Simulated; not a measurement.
Born–Oppenheimer molecular dynamics of Cl2H3Sn (6 atoms, charge 0, multiplicity 2). It starts at the highest image of a converged band, a first-order saddle point between two minima.

Computed with UKS PBE0-D4/def2-SVP.

```json
{
 "ensemble": "NVE (velocity Verlet)",
 "time step": "0.5 fs",
 "steps asked": "200",
 "starting velocities drawn for": "100 K",
 "seed": "9618"
}
```

Frames 5 fs apart, positions in Å, forces in eV/Å.

Velocities at 30 fs (Å/ps):

```
Sn -0.15 0.31 0.57
Cl 0.31 0.20 -2.10
H -4.39 0.94 -7.07
Cl 0.52 -0.97 -0.02
H -1.72 1.83 -3.98
H -5.72 -12.68 18.14
```

```xyz
6
Properties=species:S:1:pos:R:3:forces:R:3 time_fs=30 energy_less_start_eV=0.006 T=88
Sn 0.015 -0.025 0.038 0.33 0.55 0.43
Cl -0.008 0.056 2.512 0.01 -0.02 -1.10
H 1.661 0.044 -0.533 -0.44 0.00 0.23
Cl -1.101 1.903 -0.794 0.22 -0.37 0.20
H -0.898 -1.368 -0.444 -0.11 -0.14 0.01
H -0.209 -0.468 4.369 -0.01 -0.03 0.22
6
Properties=species:S:1:pos:R:3:forces:R:3 time_fs=35 energy_less_start_eV=-0.058 T=213
Sn 0.015 -0.023 0.042 -0.42 0.24 0.62
Cl -0.007 0.057 2.497 0.04 0.02 -1.31
H 1.603 0.050 -0.543 0.20 0.03 0.08
Cl -1.097 1.897 -0.793 0.18 -0.29 0.21
H -0.915 -1.370 -0.458 0.03 0.06 0.13
H -0.239 -0.536 4.489 -0.02 -0.06 0.27
6
Properties=species:S:1:pos:R:3:forces:R:3 time_fs=40 energy_less_start_eV=-0.141 T=373
Sn 0.013 -0.021 0.046 -0.63 0.09 0.67
Cl -0.005 0.059 2.474 0.04 0.04 -1.17
H 1.583 0.062 -0.534 0.44 0.03 0.00
Cl -1.093 1.889 -0.791 0.11 -0.17 0.18
H -0.929 -1.362 -0.443 0.05 0.06 0.13
H -0.274 -0.617 4.672 -0.02 -0.05 0.20
6
Properties=species:S:1:pos:R:3:forces:R:3 time_fs=45 energy_less_start_eV=-0.219 T=524
Sn 0.011 -0.018 0.052 0.37 0.21 0.32
Cl -0.003 0.060 2.443 0.03 0.05 -0.73
H 1.644 0.081 -0.518 -0.36 -0.04 0.22
Cl -1.088 1.880 -0.788 0.03 -0.03 0.11
H -0.933 -1.346 -0.401 -0.06 -0.16 -0.01
H -0.313 -0.711 4.902 -0.01 -0.03 0.10
6
Properties=species:S:1:pos:R:3:forces:R:3 time_fs=50 energy_less_start_eV=-0.261 T=604
Sn 0.009 -0.015 0.059 0.19 -0.12 0.03
Cl 0.000 0.062 2.407 0.00 0.08 -0.09
H 1.641 0.090 -0.458 -0.18 -0.05 0.06
Cl -1.082 1.871 -0.784 -0.06 0.12 0.02
H -0.947 -1.359 -0.358 0.05 -0.02 -0.05
H -0.355 -0.810 5.157 0.00 -0.01 0.03
6
Properties=species:S:1:pos:R:3:forces:R:3 time_fs=55 energy_less_start_eV=-0.237 T=559
Sn 0.008 -0.012 0.065 -0.45 -0.51 -0.29
Cl 0.002 0.064 2.370 -0.04 0.12 0.66
H 1.609 0.089 -0.386 0.50 0.00 -0.23
Cl -1.077 1.862 -0.780 -0.15 0.26 -0.06
H -0.951 -1.377 -0.327 0.14 0.13 -0.07
H -0.398 -0.913 5.418 0.00 0.00 0.00
6
Properties=species:S:1:pos:R:3:forces:R:3 time_fs=60 energy_less_start_eV=-0.200 T=487
Sn 0.005 -0.010 0.071 0.47 -0.42 -0.98
Cl 0.004 0.067 2.338 -0.06 0.16 1.40
H 1.660 0.085 -0.360 -0.18 -0.03 -0.11
Cl -1.073 1.855 -0.777 -0.21 0.38 -0.13
H -0.927 -1.372 -0.314 -0.02 -0.08 -0.17
H -0.440 -1.016 5.682 0.00 0.00 -0.01
6
Properties=species:S:1:pos:R:3:forces:R:3 time_fs=65 energy_less_start_eV=-0.150 T=390
Sn 0.004 -0.009 0.075 0.82 -0.54 -1.58
Cl 0.006 0.071 2.316 -0.08 0.17 1.94
H 1.681 0.074 -0.363 -0.44 -0.02 -0.04
Cl -1.070 1.851 -0.774 -0.26 0.45 -0.17
H -0.904 -1.380 -0.340 -0.04 -0.06 -0.14
H -0.483 -1.119 5.944 0.00 0.00 -0.01
6
Properties=species:S:1:pos:R:3:forces:R:3 time_fs=70 energy_less_start_eV=-0.134 T=360
Sn 0.004 -0.009 0.076 -0.03 -0.85 -1.78
Cl 0.007 0.076 2.306 -0.09 0.15 2.14
H 1.619 0.060 -0.381 0.34 0.04 -0.20
Cl -1.069 1.850 -0.772 -0.29 0.48 -0.17
H -0.887 -1.399 -0.396 0.06 0.17 0.02
H -0.525 -1.220 6.203 0.00 0.00 -0.01
6
Properties=species:S:1:pos:R:3:forces:R:3 time_fs=75 energy_less_start_eV=-0.156 T=401
Sn 0.004 -0.011 0.073 0.23 -0.65 -1.76
Cl 0.008 0.083 2.311 -0.07 0.11 1.89
H 1.617 0.054 -0.440 0.18 0.05 -0.06
Cl -1.070 1.852 -0.772 -0.28 0.46 -0.14
H -0.861 -1.384 -0.450 -0.06 0.02 0.07
H -0.567 -1.322 6.461 0.00 0.00 -0.01
6
Properties=species:S:1:pos:R:3:forces:R:3 time_fs=80 energy_less_start_eV=-0.182 T=452
Sn 0.005 -0.013 0.067 0.87 -0.31 -1.55
Cl 0.008 0.090 2.328 -0.05 0.06 1.32
H 1.649 0.059 -0.508 -0.43 0.02 0.24
Cl -1.073 1.857 -0.772 -0.23 0.38 -0.08
H -0.848 -1.365 -0.490 -0.16 -0.16 0.07
H -0.609 -1.423 6.717 0.00 0.00 0.00
6
Properties=species:S:1:pos:R:3:forces:R:3 time_fs=85 energy_less_start_eV=-0.228 T=541
Sn 0.008 -0.017 0.058 0.12 -0.35 -0.90
Cl 0.007 0.097 2.354 -0.03 0.01 0.62
H 1.603 0.070 -0.529 0.09 0.02 0.11
Cl -1.078 1.865 -0.773 -0.17 0.26 -0.02
H -0.869 -1.374 -0.509 -0.01 0.06 0.19
H -0.651 -1.524 6.973 0.00 0.00 0.00
```

Of the whole run (100 fs, mean temperature of the second half 489 K): The conserved energy stayed within 0.019 meV per atom of its start (net change 0.0027 meV per atom), so the integration is sound. The kinetic energy rose, since the run started high on the potential surface and went downhill. It ends in pieces (Cl2H2Sn + H), so much of that is their flight and rotation, not heat. A run of 0.1 ps of so small a system gives no equilibrium averages.

The run took 10 min on 2 threads of Arm Neoverse V2, with other jobs on the host, peak memory 0.25 GiB.
